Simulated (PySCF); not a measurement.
These are TPSSh-D3(BJ)/def2-TZVP // BP86-D3(BJ)/def2-SVP (PySCF) values and carry that method's errors. Gas-phase values, no solvent. One relaxed conformer stands for a flexible species; it need not be the lowest. 

Reference species: [Ti(SH)4] (neutral, multiplicity 1).

```
Quantity                                                         Value
------------------------------------------------------------  --------
HOMO                                                          -7.22 eV
mean distance from the central atom to its bonded neighbours   2.277 Å
charge on the central atom (Mulliken)                           0.70 e
```

Changed species: [Ti(CH3)3(SH)] (1 of 4 CH3 replaced by SH; the reference has 4 of 4 CH3 replaced by SH).

Q: What does the change do to the HOMO, mean distance from the central atom to its bonded neighbours and charge on the central atom (Mulliken)?

A: the HOMO rises by 0.35 eV, to -6.87 eV; the mean distance from the central atom to its bonded neighbours falls by 0.154 Å, to 2.123 Å; the charge on the central atom (Mulliken) rises by 0.31 e, to 1.01 e.
